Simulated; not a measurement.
Fe(CO)5 (FeC5O5), 11 atoms. Hardware: 4 threads of Intel Xeon 6975P-C on a shared host.

Correlated methods freeze 15 core orbitals; core or outer-core shells of Fe are correlated, in sets that lack core-valence functions.

Task: How many basis functions does each of these runs have, and roughly what does it cost? CAM-B3LYP-D4/def2-TZVP, charge 0 singlet, energy, from earlier orbitals; RPA@PBE/def2-TZVP, charge 0 singlet, energy, from earlier orbitals; r2SCAN-D4/def2-TZVP, charge 1 doublet at the geometry of the charge 0 singlet, energy, from earlier orbitals; HF/STO-3G, charge 0 singlet, energy, from earlier orbitals; LC-ωPBE (ω = 0.15 bohr⁻¹)/def2-SVP, charge -1 doublet at the geometry of the charge 0 singlet, energy, from earlier orbitals; r2SCAN-D4/def2-TZVP, charge 0 unrestricted singlet, energy, from earlier orbitals; PBE0-D4/def2-TZVP, charge 0 triplet, energy, from earlier orbitals; LC-ωPBE (ω = 0.10 bohr⁻¹)/def2-SVP, charge 0 singlet, energy, from earlier orbitals; LDA (SPW92)/def2-TZVP, charge 0 triplet, energy, from earlier orbitals; r2SCAN-D4/def2-TZVPD, charge -1 doublet at the geometry of the charge 0 singlet, energy, from earlier orbitals; B97M-V/def2-TZVP, charge 0 singlet, energy, from earlier orbitals; PBE0-D4/def2-TZVPD, charge 0 singlet, energy, from earlier orbitals.

Result: Other jobs shared the machine, so times can vary by a factor of up to 3. A dash marks memory too small to be measured apart from the calling script's.

```csv
run,functions,fitting or Cholesky vectors,wall time,peak host memory (GiB)
"HF/STO-3G, charge 0 singlet, energy, from earlier orbitals",68,978,0.5 s,–
"LC-ωPBE (ω = 0.10 bohr⁻¹)/def2-SVP, charge 0 singlet, energy, from earlier orbitals",171,1885,2.1 s,–
"LDA (SPW92)/def2-TZVP, charge 0 triplet, energy, from earlier orbitals",355,2091,3.4 s,0.77
"CAM-B3LYP-D4/def2-TZVP, charge 0 singlet, energy, from earlier orbitals",355,2159,8.5 s,1.9
"B97M-V/def2-TZVP, charge 0 singlet, energy, from earlier orbitals",355,2091,9 s,0.86
"r2SCAN-D4/def2-TZVP, charge 0 unrestricted singlet, energy, from earlier orbitals",355,2091,9 s,0.92
"PBE0-D4/def2-TZVPD, charge 0 singlet, energy, from earlier orbitals",433,2332,10 s,2.4
"RPA@PBE/def2-TZVP, charge 0 singlet, energy, from earlier orbitals",355,2463,11 s,1.5
"LC-ωPBE (ω = 0.15 bohr⁻¹)/def2-SVP, charge -1 doublet at the geometry of the charge 0 singlet, energy, from earlier orbitals",171,1885,13 s,–
"PBE0-D4/def2-TZVP, charge 0 triplet, energy, from earlier orbitals",355,2186,17 s,2
"r2SCAN-D4/def2-TZVP, charge 1 doublet at the geometry of the charge 0 singlet, energy, from earlier orbitals",355,2091,28 s,1.9
"r2SCAN-D4/def2-TZVPD, charge -1 doublet at the geometry of the charge 0 singlet, energy, from earlier orbitals",433,2252,2.3 min,3
```
